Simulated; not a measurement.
Results of a calculation; reference values are marked as such.
Xe4+, 50 electrons, occupied as [Kr] 4d10 5s2 5p1 6s1 (not the ground configuration).

Level of theory: Dirac Kohn-Sham, B86b exchange with PBE correlation, spin-unpolarised, spherical densities, finite nucleus; open shells fill j = l - 1/2 first; Fermi nuclear charge, rms radius 4.7859 fm (a radial shooting solver on a logarithmic mesh with Libxc functionals).

Energy parts (hartree):
part                        energy
total                  -7446.01800
kinetic                 7910.63015
electron-nucleus      -18009.98756
Hartree                 2839.62641
exchange-correlation    -186.28701

Orbitals (lengths in bohr, moments of r in powers of bohr; r(90%) holds 90 % of the orbital's charge):
orbital,occ.,eigenvalue (hartree),r(90%),<1/r>
1s1/2,2,-1264.237,0.0480,58.11
2s1/2,2,-198.3257,0.177,13.59
2p1/2,2,-186.4523,0.158,13.57
2p3/2,4,-174.5188,0.166,12.47
3s1/2,2,-42.10422,0.450,4.860
3p1/2,2,-37.16746,0.445,4.771
3p3/2,4,-34.90036,0.462,4.500
3d3/2,4,-26.21295,0.438,4.356
3d5/2,6,-25.73381,0.443,4.286
4s1/2,2,-9.15721,1.03,1.970
4p1/2,2,-7.40725,1.09,1.862
4p3/2,4,-6.95356,1.13,1.774
4d3/2,4,-4.11647,1.30,1.538
4d5/2,6,-4.04235,1.32,1.517
5s1/2,2,-2.40106,2.40,0.7842
5p1/2,1,-1.92478,2.68,0.7028
5p3/2,0,-1.85185,2.76,0.6771
6s1/2,1,-1.02385,4.76,0.3827

The highest occupied level is 6s1/2 at -27.860 eV. The configuration is held as typed, so some empty levels lie below it. The density falls to 0.001 e/bohr^3 at r = 4.38 bohr. Summed over all electrons, <r^2> = 39.02 bohr^2, which gives a Langevin (diamagnetic) susceptibility term of -30.9 x 10^-6 cm^3/mol.

Timing: the run behind this took 0.12 s on one thread (processor not recorded).
